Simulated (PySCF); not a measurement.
C₂H₁₀Ga₂O₂, singlet, at a GFN2-xTB geometry (such geometries of metal compounds can be far from the true shape). Base run: PBE0/STO-3G in PySCF.

Geometry (Å):
```xyz
16

Ga     1.4628    -0.2569    -0.0229
Ga    -1.4677     0.2864    -0.2042
O      0.2176     1.2525     0.0353
C      0.4592     2.6371     0.2797
H      1.3497     2.7468     0.9060
H      0.6172     3.1666    -0.6640
H     -0.4026     3.0720     0.7951
H      2.1147    -0.4805     1.3600
H      2.2282    -0.2927    -1.3626
O     -0.2309    -1.2299    -0.1546
C     -0.4928    -2.6319    -0.1232
H     -1.4707    -2.8097     0.3343
H     -0.4919    -3.0403    -1.1377
H      0.2803    -3.1342     0.4661
H     -2.3166     0.3414     1.0857
H     -2.0302     0.4967    -1.6260
```
Charge 0, spin multiplicity 1.
All else is at PySCF's defaults.

Variants of this job, named by their change:

```tsv
change	basis functions	E (Eh)	HOMO (eV)	HOMO-LUMO gap (eV)	dipole (D)
base	66	-4033.52073	-1.11	4.10	0.48
basis = x2c-SVPall; relativity = none	170	-4066.90504	-7.41	7.16	0.35
basis = cc-pVDZ-DK; relativity = spin-free X2C; nucleus = Gaussian (with mol.nucmod = 'G')	160	-4119.64948	-7.31	7.08	0.33
basis = cc-pVDZ-DK; relativity = spin-free X2C	160	-4119.66881	-7.31	7.08	0.33
basis = jorge-DZP-DKH; relativity = none	196	-4072.78518	-7.43	7.31	0.34
basis = x2c-SVPall; relativity = spin-free X2C	170	-4118.98365	-7.35	7.16	0.34
basis = jorge-DZP-DKH; relativity = spin-free X2C; nucleus = Gaussian (with mol.nucmod = 'G')	196	-4119.64045	-7.39	7.31	0.33
basis = jorge-DZP-DKH; relativity = spin-free X2C	196	-4119.66023	-7.39	7.31	0.33
basis = x2c-SVPall; relativity = spin-free X2C; nucleus = Gaussian (with mol.nucmod = 'G')	170	-4118.96641	-7.35	7.16	0.34
basis = cc-pVDZ-DK; relativity = none	160	-4061.79339	-7.34	7.08	0.34
```

Absolute energies of different levels of theory aren't comparable as measures of quality.

Basis sets contracted for a relativistic Hamiltonian are a mismatch without it, so the rows without relativity aren't non-relativistic limits. No row has spin-orbit coupling; sets with core potentials leave out the core electrons.
